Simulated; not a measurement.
The numbers below are computed, except where a source is named.
Question: Lv I, 116 electrons, occupied as [Rn] 5f14 6d10 7s1 7p5 (a chosen configuration; the ground configuration is not known). Code: a radial shooting solver on a logarithmic mesh with Libxc functionals. Model: scalar-relativistic Kohn-Sham, exchange-only LDA, spin-unpolarised, spherical densities, finite nucleus; Fermi nuclear charge, rms radius 6.12 fm (estimated from 0.836 A^(1/3) + 0.57 fm). Some entries of the table are withheld. Estimate them.

orbital,occ.,eigenvalue (Ry),<r^2> (bohr^2)
1s,2,-15570.03,0.0001235
2s,2,-3228.810,0.001786
2p,6,-2360.014,0.001944
3s,2,-873.6008,0.01173
3p,6,-643.0669,(1)
3d,10,-513.4545,0.01255
4s,2,(2),0.05232
4p,6,(3),0.06808
4d,10,-131.0081,0.07359
4f,14,-86.71065,0.06587
5s,2,-69.04558,0.1987
5p,6,-43.94102,0.2724
5d,10,-25.75036,0.3462
6s,2,-14.12531,0.7866
5f,14,-9.30429,0.4735
6p,6,(4),1.228
6d,10,-1.99625,2.223
7s,1,(5),4.204
7p,5,-0.37364,10.16

Answer: 
(1) 3p <r^2> (bohr^2): 0.01457
(2) 4s eigenvalue (Ry): -254.6618
(3) 4p eigenvalue (Ry): -180.1963
(4) 6p eigenvalue (Ry): -7.01152
(5) 7s eigenvalue (Ry): -1.61139

Timing: the calculation behind this took 0.19 s of wall time on one thread (processor not recorded).
